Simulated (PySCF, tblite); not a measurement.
Isomers of C5H7O2S (doublet state), one GFN2-xTB conformer each. Single-point energies are computed at B3LYP/pcH-1 (PySCF, gas phase, no added dispersion term), electronic only. GFN2-xTB treats the open shell by occupation alone, and not every SCF solution was tested for stability.

```
                 SMILES  GFN2-xTB relative energy (kcal/mol)
[H]/[C]=C\CS(=O)(=O)C=C                                 46.3
  C[C@H]1C=[C]CS1(=O)=O                                  0.0
```

Conformers: `[H]/[C:1]=[CH:2]\[CH2:3][S:4](=[O:5])(=[O:6])[CH:7]=[CH2:8]` (doublet state) with C1–C2–C3–S4 115°, C2–C3–S4–O5 -173°, C3–S4–C7–C8 -105°.

What does B3LYP/pcH-1 give for the same structures?

```
                 SMILES  B3LYP/pcH-1 E (Eh)  B3LYP/pcH-1 (kcal/mol)  GFN2-xTB (kcal/mol)  point group
  C[C@H]1C=[C]CS1(=O)=O          -743.23724                     0.0                  0.0           C1
[H]/[C]=C\CS(=O)(=O)C=C          -743.20238                    21.9                 46.3           C1
```

Both levels put the same isomer lowest. 

What happens when harmonic zero-point energies from GFN2-xTB frequencies are added?

```csv
SMILES,ZPE (kcal/mol),electronic (kcal/mol),with ZPE (kcal/mol)
C[C@H]1C=[C]CS1(=O)=O,68.7,0.0,0.0
[H]/[C]=C\CS(=O)(=O)C=C,66.0,21.9,19.2
```

The zero-point energies span 2.7 kcal/mol. The order is unchanged.

Wall-clock times with 15 atoms in the input: PySCF (2 runs), 1.7 to 2.1 min each. They ran on one thread of Arm Neoverse V1 or Intel Xeon at 2.7 GHz. The hosts were shared with other jobs, which can slow a run.
